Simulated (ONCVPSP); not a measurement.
# Building the ONCV potential for einsteinium (Es) (PBEsol, scalar-relativistic).

ONCVPSP 4.0.1 was run on this input:

```
# ATOM AND REFERENCE CONFIGURATION
# atsym  z   nc   nv     iexc    psfile
  Es 99.00   13    5  -116133      upf
#
#   n    l    f
    1    0    2.00
    2    0    2.00
    2    1    6.00
    3    0    2.00
    3    1    6.00
    3    2   10.00
    4    0    2.00
    4    1    6.00
    4    2   10.00
    4    3   14.00
    5    0    2.00
    5    1    6.00
    5    2   10.00
    5    3   11.00
    6    0    2.00
    6    1    6.00
    7    0    1.75
    7    1    0.25
#
# PSEUDOPOTENTIAL AND OPTIMIZATION
# lmax
    3
#
#   l,   rc,      ep,       ncon, nbas, qcut
    0    1.75    0.00    4    8    8.40
    1    3.20    0.00    4    8    5.40
    2    2.70    0.47    5   10    3.50
    3    1.00    0.00    3    6   11.60
#
# LOCAL POTENTIAL
# lloc, lpopt,  rc(5),   dvloc0
    4    1    0.70    6.00
#
# VANDERBILT-KLEINMAN-BYLANDER PROJECTORs
# l, nproj, debl
    0    2    0.70
    1    2    0.40
    2    1    1.80
    3    3    0.30
#
# MODEL CORE CHARGE
# icmod, fcfact, rcfact
    4    0.70    0.00
#
# LOG DERIVATIVE ANALYSIS
# epsh1, epsh2, depsh
   -4.00    5.00    0.02
#
# OUTPUT GRID
# rlmax, drl
    6.00    0.01
#
# TEST CONFIGURATIONS
# ncnf
    4
# nvcnf
#   n    l    f
    5
    5    3   11.00
    6    0    2.00
    6    1    6.00
    7    0    2.00
    7    1    0.00
#
    5
    5    3   11.00
    6    0    2.00
    6    1    6.00
    7    0    1.00
    7    1    0.00
#
    5
    5    3   11.00
    6    0    2.00
    6    1    6.00
    7    0    0.00
    7    1    0.00
#
    6
    5    3   10.00
    6    0    2.00
    6    1    6.00
    7    0    1.00
    7    1    0.00
    6    2    1.00
#
```

Command:

```bash
oncvpsp.x < Es.dat > Es.out
```

The program printed (shortened: citation, most of the input echo, consistency checks and plot data are left out):

```
ONCVPSP  (Optimized Norm-Conservinng Vanderbilt PSeudopotential)
scalar-relativistic version 4.0.1

#   n    l    f        energy (Ha)
    1    0    2.00    -5.1203782E+03
    2    0    2.00    -9.8531318E+02
    2    1    6.00    -7.9372746E+02
    3    0    2.00    -2.5444116E+02
    3    1    6.00    -2.0222435E+02
    3    2   10.00    -1.6237333E+02
    4    0    2.00    -6.7487300E+01
    4    1    6.00    -5.0508337E+01
    4    2   10.00    -3.5334553E+01
    4    3   14.00    -1.9885999E+01
    5    0    2.00    -1.5441026E+01
    5    1    6.00    -1.0014982E+01
    5    2   10.00    -4.8477717E+00
    5    3   11.00    -1.8575370E-01
    6    0    2.00    -2.1594332E+00
    6    1    6.00    -9.2214810E-01
    7    0    1.75    -1.5989755E-01
    7    1    0.25    -3.8903064E-02

Reference configufation results
  iterations    42
  all-electron total energy (Ha)   -3.38230953D+04

Begin loop to  construct optimized pseudo wave functions
and semi-local pseudopoentials for all angular momenta

Calculating optimized projector #   1

 for l=   0

    Fraction of norm inside rc  0.878805
    Optimizing pswf for qcut=   8.39 a_B^-1,  ecut=  35.20 Ha
    Residual kinetic energy error=  5.83D-08 Ha
 ERROR pspot:  first pseudo wave function has node,          program will stop
 ERROR pspot: try changing psp parameters for this l
```

The run stopped because the optimised pseudo-wave of the first projector has a node, so the radial equation cannot be inverted for a potential.

The run took about 0.33 s on one core of a shared server CPU.
